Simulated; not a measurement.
Trial structure: C3H2S3 (intended: SMILES S=c1sccs1), all coordinates scaled by 1.20.

```xyz
8

S      3.5128     0.0011     0.8357
C      1.8432     0.0006     0.4385
S      0.7213    -1.6227     0.0181
C     -1.1385    -0.8357    -0.3498
C     -1.1746     0.8349    -0.2004
S      0.6512     1.6231     0.3084
H     -2.1743    -1.5516    -0.6639
H     -2.2413     1.5502    -0.3865
```
Charge 0, spin multiplicity 1.

Level of theory: B3LYP (VWN5)-D3(BJ)/def2-TZVP, restricted.

After 9 energy evaluations the energy has fallen by 140.3 kcal/mol and the intended bonds are there. Against the start: Newly counted as bonds: C4–H7 (1.30 → 1.08 Å), C5–H8 (1.30 → 1.08 Å). The end point (C2v): minimum.

Final geometry:
```xyz
8

S      3.0821     0.0010     0.7332
C      1.4897     0.0005     0.3544
S      0.5619    -1.4423    -0.0028
C     -0.9629    -0.6671    -0.2921
C     -0.9917     0.6665    -0.1728
S      0.4996     1.4426     0.2553
H     -1.8117    -1.2828    -0.5522
H     -1.8671     1.2816    -0.3229
```

Bonds are judged by distance (1.2 times the sum of covalent radii, 1.32 for bridging hydrogen, 1.5 where pieces are held stiffly; atoms across a flat four-ring of two O, N, S or halogen bridges, and doubly bridged s-block atoms, are not joined).
